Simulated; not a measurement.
Hf3+, configuration [Xe] 4f14 5d0.75 6s0.25 (fractional occupations, a model configuration). Method: non-relativistic Kohn-Sham, PBE, spin-polarised, spherical densities, point nucleus; open shells are filled with parallel spins first (spin-orbit coupling, left out, can overturn this in heavy ions); relativity is left out, which matters for an element this heavy; computed with a radial shooting solver on a logarithmic mesh with Libxc functionals.

X-ray form factor f0, the Fourier transform of the density (f0(0) = 69):

| sin(theta)/lambda (1/angstrom) | f0 (electrons) |
|---|---|
| 0.05 | 68.353 |
| 0.1 | 66.540 |
| 0.15 | 63.866 |
| 0.2 | 60.679 |
| 0.25 | 57.268 |
| 0.3 | 53.844 |
| 0.4 | 47.445 |
| 0.5 | 41.928 |
| 0.6 | 37.229 |
| 0.8 | 29.647 |
| 1 | 24.008 |
| 1.25 | 19.320 |
| 1.5 | 16.477 |
| 2 | 12.943 |

Timing: the run behind this took 0.28 s on one thread (processor not recorded).
